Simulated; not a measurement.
Problem. Successive ionisation energies (eV) of one element, from differences of total energies of ions in their ground configurations, starting at charge 0: 8.352, 16.686, 26.627, 35.400, 46.604, 58.397, 109.74, 131.71, 154.54, 178.19, 202.58, 227.69, 253.45, 286.57, 314.09. Method: scalar-relativistic Kohn-Sham, PBE, spin-polarised, spherical densities, finite nucleus; open shells are filled with parallel spins first (spin-orbit coupling, left out, can overturn this in heavy ions); Fermi nuclear charge, rms radius 5.97 fm (estimated from 0.836 A^(1/3) + 0.57 fm); computed with a radial shooting solver on a logarithmic mesh with Libxc functionals. Which element is it?

Solution. Seaborgium (Z = 106). The first species listed is Sg in [Rn] 5f14 6d4 7s2, the last Sg14+ in [Rn] 5f6.

Cost: 16 timed runs behind this took 0.33 to 0.4 s of wall time each (median 0.36 s), on one thread (processor not recorded).
